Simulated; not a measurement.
The numbers below are computed, except where a source is named.
These are the eigenvalues of the occupied orbitals of an atom or ion with whole-number occupations (Ry). Code: a radial shooting solver on a logarithmic mesh with Libxc functionals. Model: non-relativistic Kohn-Sham, PBE, spin-polarised, spherical densities, point nucleus.

orbital  eigenvalue
1s        -6892.061
2s        -1187.388
2p        -1147.354
3s        -296.3407
3p        -276.9233
3d        -240.6607
4s        -73.98701
4p        -65.15336
4d        -48.72899
4f        -26.10725
5s        -17.00717
5p        -13.70152
5d         -8.00338
6s         -3.90420
6p         -2.97984

Which element is it, and in what charge state? The configuration may be excited. Open shells, if any, are filled with parallel spins first.

Answer. Z = 89, actinium, charge +3: Ac3+ in [Rn]. The list shows which subshells hold electrons but not how many an open one holds; the 1s level, -3446 hartree, gives Z - s = 83.0 by -(Z - s)^2/2, which with screening narrows Z to a few neighbours, and the depths of the outer levels then fix element, charge and occupations together.

Timing: the run behind this took 0.21 s on one thread (processor not recorded).
